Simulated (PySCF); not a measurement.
Ga(H)2(F)(OH2) (FGaH4O), SMILES O.[F][GaH2] (of its parts, which are bonded in the computed structure), neutral, multiplicity 1.

Geometry: PBE-D3(BJ)/def2-TZVP.

Level of theory: PySCF with TDA-LC-ωPBE/def2-SVPD.

Vertical excitations. 

```
state  energy (eV)  λ (nm)      f                                                                   main pairs
-----  -----------  ------  -----  ---------------------------------------------------------------------------
S1            7.14     174  0.005                           HOMO→LUMO+1 48 %, HOMO→LUMO 35 %, HOMO→LUMO+2 10 %
S2            8.12     153  0.024                           HOMO→LUMO+2 46 %, HOMO→LUMO 25 %, HOMO→LUMO+3 13 %
S3            8.57     145  0.172                           HOMO→LUMO+1 36 %, HOMO→LUMO+2 26 %, HOMO→LUMO 23 %
S4            9.06     137  0.235                       HOMO−1→LUMO 52 %, HOMO−4→LUMO 12 %, HOMO−1→LUMO+1 11 %
S5            9.22     134  0.054                     HOMO−1→LUMO+1 29 %, HOMO−2→LUMO 27 %, HOMO−1→LUMO+2 22 %
S6            9.45     131  0.488                                                             HOMO→LUMO+3 64 %
S7            9.48     131  0.091  HOMO−2→LUMO+1 40 %, HOMO−2→LUMO+2 20 %, HOMO−2→LUMO 10 %, HOMO−1→LUMO+2 6 %
S8            9.64     129  0.016                     HOMO−3→LUMO+1 42 %, HOMO−3→LUMO 26 %, HOMO−3→LUMO+2 10 %
S9            9.88     125  0.076       HOMO−3→LUMO 23 %, HOMO−3→LUMO+2 15 %, HOMO−4→LUMO 8 %, HOMO−1→LUMO 7 %
S10          10.00     124  0.116      HOMO−4→LUMO 20 %, HOMO−1→LUMO+2 11 %, HOMO−3→LUMO 10 %, HOMO→LUMO+4 9 %
T1            6.51     191      0                           HOMO→LUMO+1 44 %, HOMO→LUMO 30 %, HOMO→LUMO+2 11 %
T2            7.34     169      0                                            HOMO→LUMO+3 53 %, HOMO→LUMO+1 8 %
T3            7.60     163      0                                             HOMO→LUMO+2 58 %, HOMO→LUMO 11 %
T4            7.99     155      0                      HOMO−1→LUMO 29 %, HOMO−1→LUMO+1 26 %, HOMO−2→LUMO+1 7 %
```
Triplets are in the Tamm–Dancoff approximation.
